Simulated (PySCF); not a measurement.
Isomers of C3H10Ge, mass 119.999 u with the commonest isotopes. The calculation used PBE0-D3(BJ)/def2-SVP geometry optimisation, gas phase (PySCF 2.14.0). One conformer each, none proved a minimum here; rigid rotors.

Question: Order these by out-of-plane moment Σ m c² = (Ia + Ib − Ic)/2, smallest first.
A. `[CH3:1][CH2:2][CH2:3][GeH3:4]` with C1–C2–C3–Ge4 63°
B. Ge(iPr)H3 (`C[CH]([GeH3])C`)
C. `[CH3][GeH]([CH3])[CH3]`
D. GeH2MeEt (`C[CH2][GeH2][CH3]`)

Answer: D (7.95 u·Å²), B (10.88 u·Å²), A (11.79 u·Å²), C (20.06 u·Å²).

Question: Order these by rotational constant A, largest first.
A. `[CH3][GeH]([CH3])[CH3]`
B. GeH2MeEt (`[H][Ge]([H])([CH3])[CH2]C`)
C. `[CH3:1][CH2:2][CH2:3][GeH3:4]` with C1–C2–C3–Ge4 63°
D. Ge(iPr)H3, `[H][Ge]([H])([H])[CH](C)C`

Answer: B (11705 MHz), C (9891 MHz), D (7334 MHz), A (4752 MHz).

Question: Order these by rotational constant B, largest first.
A. `[CH3][GeH]([CH3])[CH3]`
B. GeH2MeEt (`[CH2](C)[GeH2][CH3]`)
C. Ge(iPr)H3 (`[H][Ge]([H])([H])[CH](C)C`)
D. `[CH3:1][CH2:2][CH2:3][GeH3:4]` with C1–C2–C3–Ge4 63°

Answer: A (4742 MHz), C (2751 MHz), B (2445 MHz), D (2153 MHz).

| SMILES | point group | Ia (u·Å²) | Ib (u·Å²) | Ic (u·Å²) | κ | μa (D) | μb (D) | μc (D) |
| --- | --- | --- | --- | --- | --- | --- | --- | --- |
| [H][Ge]([H])([CH3])[CH2]C | near Cs | 43.18 | 206.74 | 234.01 | -0.94 | 0.01 | 0.78 | 0.00 |
| CC[CH2][GeH3] | C1 | 51.10 | 234.78 | 262.30 | -0.94 | 0.77 | 0.44 | 0.12 |
| [CH3][GeH]([CH3])[CH3] | – | 106.36 | 106.57 | 172.82 | 0.99 | 0.00 | 0.00 | 0.55 |
| [H][Ge]([H])([H])[CH](C)C | Cs | 68.91 | 183.71 | 230.86 | -0.78 | 0.81 | 0.00 | 0.23 |

Run times: 4 timed runs behind this (PBE0-D3(BJ)/def2-SVP geometry optimisation; inputs of 14 atoms) took 21 to 81 s of wall time each, on one thread of Arm Neoverse V1 or Intel Xeon at 2.5 GHz (where recorded). Some hosts were shared, so the times are rough.
